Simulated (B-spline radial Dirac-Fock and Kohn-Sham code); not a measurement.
Method: Dirac-Fock energy differences between relaxed states, corrected for Breit and QED terms. Computed with a radial B-spline solver. Correlation energy is missing from these numbers.

Q: An atom or ion in its tabulated ground configuration has these computed binding energies (the last is its least bound level). Which is it?

```tsv
level	binding energy (eV)
1s	125070.6
2s	28634.4
2p3/2	23805.9
3s	11186.1
3p1/2	10869.1
3p3/2	9800.0
3d	9319.4
```

A: Np⁷⁴⁺: Z = 93 with 19 electrons, [Ar] 3d1. The hydrogen-like estimate √(E/Ry) = 95.9 for the K level lies 2.9 above Z (screening lowers it, relativity raises it); the outermost level, at 9319.4 eV, points to the charge.

Q: Identify the element and charge state from the binding energies below (tabulated ground configuration; the least bound level is included).

```tsv
level	binding energy (eV)
K	101515.9
L1	23065.7
L2	22411.6
M1	9125.8
M2,3	8410.8
```

A: At⁶⁸⁺: Z = 85 with 17 electrons, [Ne] 3s2 3p5. The hydrogen-like estimate √(E/Ry) = 86.4 for the K level lies 1.4 above Z (screening lowers it, relativity raises it); the outermost level, at 8410.8 eV, points to the charge.

Q: An atom or ion in its tabulated ground configuration has these computed binding energies (the last is its least bound level). Which is it?

```csv
level,binding energy (eV)
1s,68559.1
2s,14403.3
2p1/2,13888.0
2p3/2,12694.6
3p1/2,5154.2
3p3/2,4863.1
3d,4533.1
```

A: Hf⁵⁰⁺: Z = 72 with 22 electrons, [Ar] 3d4. The hydrogen-like estimate √(E/Ry) = 71.0 for the K level lies 1.0 below Z (screening lowers it, relativity raises it); the outermost level, at 4533.1 eV, points to the charge.

Q: Identify the element and charge state from the binding energies below (tabulated ground configuration; the least bound level is included).

| level | binding energy (eV) |
| --- | --- |
| M4 | 4244.5 |
| N6 | 505.8 |
| N7 | 491.8 |
| O1 | 407.0 |
| O3 | 259.9 |
| P3 | 38.80 |
| O6,7 | 20.10 |

A: Cm²⁺: Z = 96 with 94 electrons, [Rn] 5f8.
